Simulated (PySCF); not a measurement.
**Computed properties of B(H)(Cl)2(HNMe2) (C2H8BCl2N), SMILES CNC.ClBCl (of its parts, which are bonded in the computed structure), neutral, multiplicity 1**

B(H)(Cl)2(HNMe2) (C₂H₈BCl₂N), SMILES N(C)C.B(Cl)Cl (of its parts, which are bonded in the computed structure), neutral, multiplicity 1. Geometry optimised at PBE0-D3(BJ)/def2-SVP. The structure was generated by enumeration; whether it is a known compound was not checked. The values are those of a single conformer. All values are computed for the isolated molecule unless a solvent is named; none is compared with measurement here.

**Structure.** All 36 harmonic modes at PBE0-D3(BJ)/def2-SVP (PySCF) are real, so it is a minimum.

**Vibrations.** The strongest infrared lines (harmonic, unscaled, degenerate partners summed) lie at 2571 cm⁻¹ (156 km/mol, H 91 %, B 9 %), 761 cm⁻¹ (119 km/mol, B 62 %, H 19 %, Cl 13 %), 1065 cm⁻¹ (75 km/mol, H 84 %, B 9 %). The softest mode is at 95 cm⁻¹ and the zero-point energy is 71.4 kcal/mol.

**Electronic structure.** HF/def2-TZVP (PySCF) places the frontier levels at -10.95 and 2.97 eV, a gap of 13.92 eV, and gives a dipole moment of 6.66 D and a mean polarisability of 67.6 bohr³. PBE/def2-TZVP (PySCF) at the same geometry gives -6.36 and -0.54 eV, so its gap is 8.10 eV narrower. An orbital gap is neither the optical nor the fundamental gap.

**Excitations.** TDDFT-B3LYP/def2-SVPD (PySCF) has S1 at 6.39 eV (194 nm, f = 0.005, weak); the most intense of the 10 singlets computed lies at 7.23 eV (f = 0.03). T1 (TDA) is at 6.33 eV. TDDFT-PBE/def2-SVPD (PySCF) puts S1 at 5.66 eV. No vertical singlet excitation falls in the visible range (under 3.1 eV).

**NMR.** GIAO shifts at HF/pcSseg-1 (PySCF) (non-relativistic, atoms alike by connectivity averaged): ¹³C at 36.4 ppm against TMS; ¹H from 2.4 to 3.8 ppm against TMS; ¹¹B at -9.5 ppm against BF3. Without spin–orbit terms, shifts of atoms bonded to Cl or Br come out too high.
